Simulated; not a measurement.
Digermane + `CC(O)=S` → `CC(=S)[O][GeH3]` + GeH₄  (cleavage of the Ge–Ge bond)

Isolated molecules relaxed with PBE0-D4/def2-TZVP; ΔE leaves out vibrations. CCSD(T)/CBS is the MP2 limit (def2-TZVPP, def2-QZVPP) plus CCSD(T) − MP2 in def2-TZVPP, frozen cores. DFT in def2-TZVPP. For Ge outer-core shells are correlated without core-valence functions, which leaves a few kJ/mol of doubt a bond. Scalar relativity is left out up to krypton. One conformer a species, not always the lowest.

CCSD(T)/CBS gives +34.9 kJ/mol.

**Question.** Another level gave +39.9 kJ/mol. Which?
A. revPBE-D4/def2-TZVPP
B. CCSD(T)/def2-TZVPP
C. B97M-V/def2-TZVPP
D. revPBE/def2-TZVPP

**Answer.** A. revPBE-D4 39.9, CCSD(T)/def2-TZVPP 32.3, B97M-V 26.8, revPBE 50.9 kJ/mol.

Largest T1 diagnostic among the species: 0.017.

In def2-TZVPP, CCSD(T) changes the Hartree–Fock value by +6.4 kJ/mol (the triples alone add −1.1 kJ/mol) and MP2 changes it by +4.4 kJ/mol. Leaving LDA and LC-ωPBE aside and taking each functional with its dispersion term where it has one, the values, not all of them listed here, spread over 19.7 kJ/mol, from B97M-V to HSE06-D4. From BLYP to BHLYP (50 % exact exchange), in def2-TZVPP and without D4, ΔE moves by −4.4 kJ/mol.

CCSD(T)/CBS has its own doubt, a few kJ/mol and more with outer-core shells, so smaller differences from it don't rank the levels.

Wall-clock times of runs on species here (5 to 11 atoms): revPBE-D4/def2-TZVPP single point (4 runs), 0.65 to 2.9 s each; PBE0-D4/def2-TZVP vibrational analysis (4 runs), 17 s to 4.2 min each. They ran on 2 to 4 threads of Arm Neoverse V1 (where recorded). Some hosts were shared, and the program was a development build.
